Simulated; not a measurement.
Reactions of CH7BFNOSi, SMILES `C[SiH2]OB(N)F`.

Isolated molecules relaxed with PBE0-D4/def2-TZVP; ΔE leaves out vibrations. CCSD(T)/CBS adds triple-zeta CCSD(T) − MP2 to the extrapolated MP2 energy (def2 sets, frozen cores). This one scheme is used for every species. DFT in def2-TZVPP. B3LYP here is the variant with VWN-RPA as its local correlation; programs differ in this. For Br outer-core shells are correlated without core-valence functions, which leaves a few kJ/mol of doubt a bond. Scalar relativity is left out up to krypton. Each species was taken in one conformer, which may not be the lowest.

| reaction | r2SCAN-D4 (kcal/mol) | PBE-D4 (kcal/mol) | MP2/CBS(def2) (kcal/mol) | B3LYP-D4 (kcal/mol) |
| --- | --- | --- | --- | --- |
| `C[SiH2]OB(N)F` + HBr → `NB(F)Br` + `C[SiH2]O` | 12.4 | 10.6 | 10.8 | 13.6 |
| `C[SiH2]OB(N)F` + HCl → `NB(F)Cl` + `C[SiH2]O` | 9.7 | 8.1 | 9.4 | 10.9 |
| `C[SiH2]OB(N)F` + `CCS` → `CCS[SiH2]C` + `NB(O)F` | 10.5 | 7.7 | 10.0 | 11.7 |
| `C[SiH2]OB(N)F` + H–F → `NB(F)F` + `C[SiH2]O` | -4.3 | -3.9 | -2.0 | -3.5 |
| `C[SiH2]OB(N)F` + CH₃OH → `COB(N)F` + `C[SiH2]O` | 1.2 | 1.1 | 1.2 | 1.6 |
| `C[SiH2]OB(N)F` + `BNC` → `BN(C)[SiH2]C` + `NB(O)F` | 16.5 | 14.8 | 14.9 | 16.6 |
| `C[SiH2]OB(N)F` → `NC(F)([SiH3])BO` | 120.1 | 111.9 | 124.7 | 119.0 |
| `C[SiH2]OB(N)F` + H₂O → `NB(O)F` + `C[SiH2]O` | 3.2 | 2.9 | 4.2 | 3.9 |
| `C[SiH2]OB(N)F` + `N[SiH2]S` → `NB(F)S` + `C[SiH2]O[SiH2]N` | 1.5 | 1.9 | 0.8 | 1.2 |
| `C[SiH2]OB(N)F` + `FC(F)F` → `NB(F)F` + `C[SiH2]OC(F)F` | -3.9 | -4.0 | -4.4 | -4.0 |

Task: Give the CCSD(T)/CBS values in the same order. (An estimate is asked.)

Result: the program gave: 12.4, 10.6, 11.0, -2.4, 1.5, 15.5, 121.4, 4.3, 1.3, -4.1 kcal/mol.

Largest T1 diagnostic: 0.013, for `NC(F)([SiH3])BO`.

Wall times of runs on species here (2 to 15 atoms): PBE0-D4/def2-TZVPP single point (22 runs), 0.15 to 4.3 s each on 2 to 4 threads, plus one NVIDIA H100 GPU for 3 of the runs; PBE0-D4/def2-TZVP vibrational analysis (15 runs), 0.8 s to 3.4 min each on 2 to 4 threads. They ran on various AMD EPYC, Arm Neoverse and Intel Xeon processors (where recorded). Some hosts and some GPUs were shared with other jobs. The program was a development build.
